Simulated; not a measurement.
Question: Coulomb parameter of the 4d shell of the ruthenium ion Ru2+ in the model configuration [Kr] 4d5 5s1, as a second difference U = [E(n + 1) + E(n - 1) - 2 E(n)] / (1)^2 with all orbitals relaxed. "Bare": the charge of the atom changes with n. "Screened": the 5s shell takes up the change at fixed total charge, which measures U(4d,4d) + U(5s,5s) - 2 U(4d,5s). Method: scalar-relativistic Kohn-Sham, r2SCAN, spin-unpolarised, spherical densities, finite nucleus; meta-GGA in the generalised Kohn-Sham scheme; Fermi nuclear charge, rms radius 4.4809 fm; computed with a radial shooting solver on a logarithmic mesh with Libxc functionals. Estimate both.

Answer: U(bare) = 12.880 eV, U(screened by 5s) = 1.528 eV, against the Slater integral F0(4d,4d) = 16.803 eV with frozen orbitals.

Cost: 5 timed runs behind this took 0.09 to 0.1 s of wall time each (median 0.1 s), on one thread (processor not recorded).
